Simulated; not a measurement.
Species: Hf4+. Configuration: [Xe] 4f14. Calculated with a radial shooting solver on a logarithmic mesh with Libxc functionals: scalar-relativistic Kohn-Sham, B86b exchange with PBE correlation, spin-polarised, spherical densities, finite nucleus; Fermi nuclear charge, rms radius 5.347 fm.

Local quantities along the radius. ELF = 1/(1 + alpha^2) is the electron localisation function; alpha = (tau - tau_W)/tau_unif compares the Pauli kinetic energy density with that of the uniform gas (summed over spins); s = |grad rho|/(2 (3 pi^2)^(1/3) rho^(4/3)) is the reduced gradient; 4 pi r^2 rho is in e/bohr. tau is taken from the large components.

r (bohr)    ELF    alpha       s  4 pi r^2 rho
0.001654  0.999  0.02643  0.6993         14.60
0.002206  0.999  0.02974  0.6374         22.00
0.002942  0.999  0.03511  0.5978         32.27
0.003924  0.998  0.04405  0.5783         45.68
0.005234  0.996  0.05963  0.5777         61.68
0.006925  0.992  0.08770  0.5956         77.87
0.009236  0.979   0.1463  0.6334         91.58
0.01232   0.928   0.2777  0.6863         97.92
0.01643   0.747   0.5822  0.7260         94.98
0.02191   0.436    1.137  0.6643         88.00
0.02923   0.335    1.409  0.4406         89.54
0.03898   0.523   0.9546  0.2843         107.8
0.05199   0.727   0.6131  0.3304         128.9
0.06935   0.680   0.6857  0.4545         126.1
0.09249   0.394    1.239  0.4488         104.5
0.1234    0.425    1.163  0.2301         105.4
0.1645    0.704   0.6483  0.2856         119.5
0.2195    0.609   0.8017  0.5060         92.40
0.2927    0.257    1.701  0.3697         59.80
0.3904    0.582   0.8468  0.1709         68.12
0.5207    0.700   0.6544  0.3803         63.51
0.6889    0.471    1.059  0.5695         36.37
0.9189    0.365    1.319  0.5350         19.50
1.226     0.569   0.8696  0.6338         11.85
1.635     0.556   0.8930   1.142         4.948
2.18      0.219    1.889   2.495         1.050
2.908     0.015    8.120   7.028       0.09425
3.878     0.000    82.33   28.34      0.002746

On this mesh the ELF has minima near r = 0.029, 0.11, 0.29, 0.80 bohr, which separate the shells, and maxima near 0.060 (0.74), 0.19 (0.72), 0.45 (0.70), 1.4 (0.61).

Self-consistent cycle (total energy in hartree, residual of the potential): 1: -15034.41488, 2e+01; 2: -15066.72094, 1e+01; 3: -15073.65471, 2e+00; 4: -15073.66488, 3e+00; 5: -15074.50696, 1e-01; 6: -15074.51547, 7e-02; 7: -15074.51590, 4e-02; 8: -15074.51612, 1e-02; 9: -15074.51616, 2e-04; 10: -15074.51616, 7e-05; 11: -15074.51616, 1e-05; 12: -15074.51616, 1e-05; 13: -15074.51616, 1e-07; 14: -15074.51616, 5e-09.

The run behind this took 0.26 s (wall time) on one thread of Arm Neoverse V2. The host was shared with other jobs.
